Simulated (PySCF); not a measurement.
Telling isomers of C₈H₁₃FO apart by NMR

Relativity neglected, gas phase, rapidly exchanging positions averaged, single conformer. Geometry from GFN2-xTB; NMR shieldings at PBE0/pcSseg-1/GIAO; PySCF.

Shifts are taken against calculated references (same method and geometry level): ¹H (σ = 31.72 ppm) and ¹³C (σ = 186.93 ppm) against TMS. Splittings of carbon signals by F and P are missing where no couplings were computed. Where no couplings were computed, multiplicities follow the n + 1 count of equivalent neighbours, and m marks all less simple cases (inequivalent or close neighbours, rings, F or P nearby). Shifts are as computed. Against solution values, carbons near 30 ppm lie about +3 ppm off and those near 130 ppm about +5 ppm. Of 1211 compounds with measured shifts, 218 miss one by over three times the rms of a fit or turn the order of signals round; such compounds aren't used in these exercises.

(1) Tabulate the signals of `CC/C=C(\C(=O)F)C(C)C`, `C/C=C(/C(=O)F)C(C)(C)C` and their relative energies.

(2) What is the quickest way to tell CC/C=C(\C(=O)F)C(C)C from C/C=C(/C(=O)F)C(C)(C)C?

## Answers

(1) 
```tsv
SMILES	carbon types	δC	δH	E rel. (kcal/mol)
CC/C=C(\C(=O)F)C(C)C	2×C 2×CH 1×CH2 3×CH3	168.3, 165.6, 140.6, 33.4, 30.4, 24.9, 15.9	6.79 (m, 1H), 2.90 (m, 2H), 2.87 (sept, 1H), 1.24 (t, 3H), 1.12 (d, 6H)	0.0
C/C=C(/C(=O)F)C(C)(C)C	3×C 1×CH 4×CH3	165.9, 153.4, 144.7, 39.7, 31.3, 18.1	7.63 (m, 1H), 2.25 (d, 3H), 1.41 (s, 9H)	4.5
```

Energies are electronic energies at PBE0/pcSseg-1 on these geometries, without zero-point or thermal terms, each for the one conformer computed, which needn't be the lowest.

(2) Count the carbon signals: 7 against 6. The first has an allylic sp3 CH at 33.4 ppm, the second an allylic quaternary sp3 carbon (C) at 39.7 ppm. Their most deshielded carbons lie at 168.3 and 165.9 ppm. In the proton spectra the most deshielded non-exchanging signals are 6.79 (m, 1H) and 7.63 (m, 1H).

Cost: of two timed runs behind this (PBE0/pcSseg-1 NMR shielding; inputs of 23 atoms), the shorter took 97 s of wall time and the longer 2.3 min, on one thread (processor not recorded).
